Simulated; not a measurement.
Total energies of Cu(NCMe)(OMe) (C3H6CuNO) from the program at PBE-D4/def2-TZVP, gas phase (1 Eh = 27.2114 eV = 2625.5 kJ/mol). The reference geometry is relaxed at r2SCAN-D4/def2-SVP.

```xyz
12

Cu    0.648   -0.574   -0.373
N    -0.764    0.515   -0.437
C    -1.688    1.228   -0.460
C    -2.831    2.114   -0.488
H    -3.137    2.303   -1.528
H    -2.582    3.077   -0.015
H    -3.680    1.665    0.052
O     2.034   -1.665   -0.403
C     2.810   -2.064    0.668
H     3.322   -1.226    1.199
H     3.620   -2.749    0.331
H     2.248   -2.622    1.454
```

```csv
state,geometry,energy (Eh)
charge 0 singlet,reference,-1888.00804
charge 1 doublet,reference,-1887.73963
free Cu atom (doublet),–,-1640.24447
free N atom (quartet),–,-54.53214
free C atom (triplet),–,-37.79597
free H atom (doublet),–,-0.49962
free O atom (triplet),–,-75.00967
```

Q: Work out the vertical ionisation energy to the doublet.

A: E(charge 1 doublet) − E(charge 0 singlet) = -1887.73963 − (-1888.00804) = 0.26841 Eh = 7.30 eV. For comparison, −ε of the highest occupied level is 4.16 eV at this level, 3.14 eV less.

Q: What is the binding energy per atom against free atoms?

A: Atoms: 1 × (-1640.24447) + 1 × (-54.53214) + 3 × (-37.79597) + 6 × (-0.49962) + 1 × (-75.00967) = -1886.17191 Eh. Binding: -1886.17191 − (-1888.00804) = 1.83613 Eh = 49.96 eV, or 4.16 eV for each of 12 atoms (no zero-point energy, no counterpoise term).

Of two timed runs behind this (PBE-D4/def2-TZVP single point; inputs of 12 atoms), the shorter took 2.9 s of wall time and the longer 5.5 s, on 4 threads of Arm Neoverse V2. Launch command: `dft run in.yaml --threads 4 --pin off --events-out ev --progress --plain --max-ram 4787MiB`. The hosts were shared with other jobs. The program was a development build.
